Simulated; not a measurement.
Question: All-electron atom: Es0.4+ in [Xe] 4f14 5d10 5f11 6s1.6 6p6 7s2 (fractional occupations, a model configuration). Calculated with a radial shooting solver on a logarithmic mesh with Libxc functionals: non-relativistic Kohn-Sham, LDA (Slater exchange, Perdew-Wang correlation), spin-unpolarised, spherical densities, point nucleus; relativity is left out, which matters for an element this heavy. Some entries of the table are withheld. Estimate them.

orbital,occ.,eigenvalue (eV),r(max) (bohr)
1s,2,-116924.6,0.01014
2s,2,-20585.95,0.05477
2p,6,-19972.06,0.04233
3s,2,-5311.951,0.1474
3p,6,-5005.620,0.1378
3d,10,-4431.358,0.1070
4s,2,-1389.027,0.3184
4p,6,-1243.783,0.3143
4d,10,(1),0.3007
4f,14,-590.5463,(2)
5s,2,(3),0.6412
5p,6,-245.0059,0.6568
5d,10,-140.3353,0.6947
6s,1.6,-43.0081,1.382
6p,6,-26.9698,(4)
5f,11,-17.7245,0.8138
7s,2,-5.7098,3.691

Answer: 
(1) 4d eigenvalue (eV): -971.3828
(2) 4f r(max) (bohr): 0.2510
(3) 5s eigenvalue (eV): -303.9772
(4) 6p r(max) (bohr): 1.515

The calculation behind this needed 0.13 s of wall time on one thread (processor not recorded).
